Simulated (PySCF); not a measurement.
**Telling isomers of C₄H₄F₄O₂ apart by NMR**

All values are calculated (PySCF): structure optimised with GFN2-xTB, shielding tensors at PBE0/pcSseg-1 (GIAO). In vacuum, averaged over atoms made equivalent by symmetry, fast rotation or ring inversion, relativity neglected, one computed conformer.

Referencing at the same level of theory: 1H and 13C vs TMS. Splittings of carbon signals by F and P are missing where no couplings were computed. Where no couplings were computed, multiplicities follow the n + 1 count of equivalent neighbours, and m marks all less simple cases (inequivalent or close neighbours, rings, F or P nearby). Shifts are as computed. Against solution values, carbons near 30 ppm lie about +3 ppm off and those near 130 ppm about +5 ppm. Of 1309 compounds with measured shifts, 239 miss one by over three times the rms of a fit or turn the order of signals round; such compounds aren't used in these exercises.

(1) Tabulate the signals of `C=CO[C@H](F)OC(F)(F)F`, `CO/C(=C\F)OC(F)(F)F`, `F[C@@H]1C[C@@H](F)OC(F)(F)O1`, `F[C@@H]1C[C@H](F)OC(F)(F)O1` and their relative energies.

(2) What is the quickest way to tell C=CO[C@H](F)OC(F)(F)F from F[C@@H]1C[C@@H](F)OC(F)(F)O1?

(3) What is the quickest way to tell C=CO[C@H](F)OC(F)(F)F from CO/C(=C\F)OC(F)(F)F?

(4) What is the quickest way to tell C=CO[C@H](F)OC(F)(F)F from F[C@@H]1C[C@H](F)OC(F)(F)O1?

Results:

(1) 
```tsv
SMILES	carbon types	δC	δH	E rel. (kcal/mol)
C=CO[C@H](F)OC(F)(F)F	1×C 2×CH 1×CH2	152.1, 128.9, 119.2, 103.5	6.51 (m, 1H), 6.41 (m, 1H), 5.27 (m, 1H), 4.90 (m, 1H)	21.1
CO/C(=C\F)OC(F)(F)F	2×C 1×CH 1×CH3	158.9, 131.3, 129.0, 59.3	7.09 (m, 1H), 4.29 (s, 3H)	38.6
F[C@@H]1C[C@@H](F)OC(F)(F)O1	1×C 2×CH 1×CH2	128.7, 109.4, 37.8	6.33 (m, 2H), 2.22 (m, 2H)	0.0
F[C@@H]1C[C@H](F)OC(F)(F)O1	1×C 2×CH 1×CH2	128.8, 108.3, 40.5	6.24 (m, 2H), 2.62 (m, 1H), 2.37 (m, 1H)	3.3
```

Energies are electronic energies at PBE0/pcSseg-1 on these geometries, without zero-point or thermal terms, each for the one conformer computed, which needn't be the lowest.

(2) Count the carbon signals: 4 against 3. The first has a β carbon of an enol-ether or enamine type C=C (CH2) at 103.5 ppm, the second an sp3 CH2 in a ring at 37.8 ppm. Their most deshielded carbons lie at 152.1 and 128.7 ppm.

(3) Both give the same number of carbon signals, but DEPT or the intensities differ. The first has a β carbon of an enol-ether or enamine type C=C (CH2) at 103.5 ppm, the second a methyl carbon bonded to O (CH3) at 59.3 ppm. Their most deshielded carbons lie at 152.1 and 158.9 ppm. In the proton spectra the most deshielded non-exchanging signals are 6.51 (m, 1H) and 7.09 (m, 1H).

(4) Count the carbon signals: 4 against 3. The first has a β carbon of an enol-ether or enamine type C=C (CH2) at 103.5 ppm, the second an sp3 CH2 in a ring at 40.5 ppm. Their most deshielded carbons lie at 152.1 and 128.8 ppm.

Cost: 4 timed runs behind this (PBE0/pcSseg-1 NMR shielding; inputs of 14 atoms) took 48 to 59 s of wall time each, on one thread of Arm Neoverse N1. The hosts were shared with other jobs, which can slow a run.
